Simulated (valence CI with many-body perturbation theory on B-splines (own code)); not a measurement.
The numbers below are computed, except where a source is named.
## Mc⁸⁴⁺ in three bases

Method: configuration interaction combined with many-body perturbation theory (CI+MBPT): three valence electrons over a frozen Dirac-Fock core [Ar] 3d10, a basis of 9 s, 9 p, 8 d, 6 f, 3 g, 1 h functions for each j, with the one-electron correlation potential Σ1, the two-electron term Σ2, the three-electron term Σ3, Breit, model QED; selected CI, second order for the rest, scaled by the run's own slope (own B-spline code, finite nucleus).

The last digits are not significant, and no measured levels were compared; by estimate large intervals hold to a few tenths of a per cent, small ones and those within an open d or f shell to about a per cent. The start configuration was taken from a lighter ion of the sequence.

The reference run has the lowest level (4s^2 4p1/2) J=1/2 and an ionisation energy of 8428.36 eV. Its largest variational space holds 9384 state functions.

Levels are named by their leading jj configuration (3d3/2^4 stands for four electrons in 3d with j = 3/2), which in mixed levels can hold well under half, so a name can repeat and another be missing. Letters in brackets count levels of one name in rising energy.

Changed runs:
A. basis 6 s, 6 p, 5 d, 3 f, 1 g
B. basis 5 s, 5 p, 4 d, 2 f

Excitation energies of the reference run in cm⁻¹, and shifts in cm⁻¹:

```csv
Level,Reference,A,B
(4s 4p1/2^2) J=1/2,1757320,+10,+102
(4s^2 4p3/2) J=3/2,9138550,-82,-317
(4s 4p1/2 4p3/2) J=3/2 [a],10670700,-235,-922
(4s 4p1/2 4p3/2) J=5/2,10806900,-49,-292
(4s 4p1/2 4p3/2) J=3/2 [b],10967500,-3.7,-20
(4s 4p1/2 4p3/2) J=1/2,10993400,-9.0,-0.4
(4s^2 4d3/2) J=3/2,11727300,+29,+598
(4p1/2^2 4p3/2) J=3/2,12720700,-81,-255
(4s 4p1/2 4d3/2) J=3/2 [a],13127100,-264,-700
(4s 4p1/2 4d3/2) J=5/2,13263300,-83,-12
(4s^2 4d5/2) J=5/2,13289400,-47,+299
(4s 4p1/2 4d3/2) J=1/2,13457700,+12,+643
Ionisation energy (eV),8428.36,-0.046,-0.14
```

Time and hardware: 3 timed runs behind this needed 35 to 54 s of wall time each, on one thread of Arm Neoverse N1. The hosts were shared with other jobs.
